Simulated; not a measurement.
Harmonic frequencies (cm⁻¹) at PBE0-D4/def2-TZVP from the program: 41, 62, 138, 182, 203, 228, 555, 622, 650, 697, 705, 821, 1055, 1088, 1405, 2436, 3119, 3195.

Each molecule was computed in one conformer, which needn't be the lowest.

Q: Which molecule is it?
A. `OC1(F)[SiH2][Se]1`
B. `C[Se][Ga]([F])[F]`
C. `[F][Ga]([F])[CH2][SeH]`
D. `[SeH]C1CO1`

A: C.

Wall-clock times of runs on species here: PBE0-D4/def2-TZVP vibrational analysis (4 runs), 60 s to 3.2 min each. They ran on 2 to 4 threads of various AMD EPYC and Arm Neoverse processors (where recorded). Some shared hosts; development build.
